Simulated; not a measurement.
Reaction (substitution at a C–O bond): `CO[SiH](Cl)OC` + `[CH3][SbH][SH]` → `C[S][SbH][CH3]` + `CO[SiH](O)Cl`

Isolated molecules relaxed with PBE0-D4/def2-TZVP; ΔE leaves out vibrations. CCSD(T)/CBS adds triple-zeta CCSD(T) − MP2 to the extrapolated MP2 energy (def2 sets, frozen cores). DFT in def2-TZVPP. B3LYP here is the variant with VWN-RPA as its local correlation; programs differ in this. Elements past krypton have def2 core potentials. For Sb outer-core shells are correlated without core-valence functions, which leaves a few kJ/mol of doubt a bond. One conformer a species, not always the lowest.

| level | ΔE (kJ/mol) | difference from CCSD(T)/CBS |
| --- | --- | --- |
| PBE-D4 | -47.6 | 0.8 |
| r2SCAN-D4 | -45.1 | 3.3 |
| PBE0-D4 | -46.5 | 1.9 |
| B3LYP-D4 | -40.9 | 7.5 |
| ωB97X-V | -40.2 | 8.2 |
| ωB97M-V | -43.0 | 5.4 |
| B2PLYP | -43.5 | 4.9 |
| PBE | -47.1 | 1.3 |
| r2SCAN | -45.2 | 3.2 |
| PBE0 | -46.1 | 2.3 |
| B3LYP | -39.8 | 8.6 |
| HF/def2-TZVPP | -30.2 | 18.2 |
| MP2/def2-TZVPP | -51.8 | -3.4 |
| SCS-MP2/def2-TZVPP | -45.4 | 3.0 |
| CCSD/def2-TZVPP | -41.1 | 7.3 |
| CCSD(T)/def2-TZVPP | -43.6 | 4.8 |
| HF/def2-QZVPP | -29.8 | 18.6 |
| MP2/def2-QZVPP | -54.4 | -6.0 |
| SCS-MP2/def2-QZVPP | -48.1 | 0.3 |
| HF/CBS(def2) | -29.8 | 18.6 |
| MP2/CBS(def2) | -56.6 | -8.2 |
| CCSD/CBS(def2) | -45.9 | 2.5 |
| CCSD(T)/CBS | -48.4 | 0 |

Largest T1 diagnostic among the species: 0.012.

In def2-TZVPP, CCSD(T) changes the Hartree–Fock value by −13.4 kJ/mol (the triples alone add −2.5 kJ/mol) and MP2 changes it by −21.6 kJ/mol.

CCSD(T)/CBS has its own doubt, a few kJ/mol and more with outer-core shells, so smaller differences from it don't rank the levels.

Wall-clock times of runs on species here (8 to 13 atoms): PBE-D4/def2-TZVPP single point (4 runs), 2.2 to 23 s each on 2 to 4 threads, plus one NVIDIA H100 GPU for one of the runs; PBE0-D4/def2-TZVP vibrational analysis, 2.2 min on 2 threads. They ran on various AMD EPYC and Arm Neoverse processors. The hosts and some GPUs were shared, so the times are rough. The program was a development build.
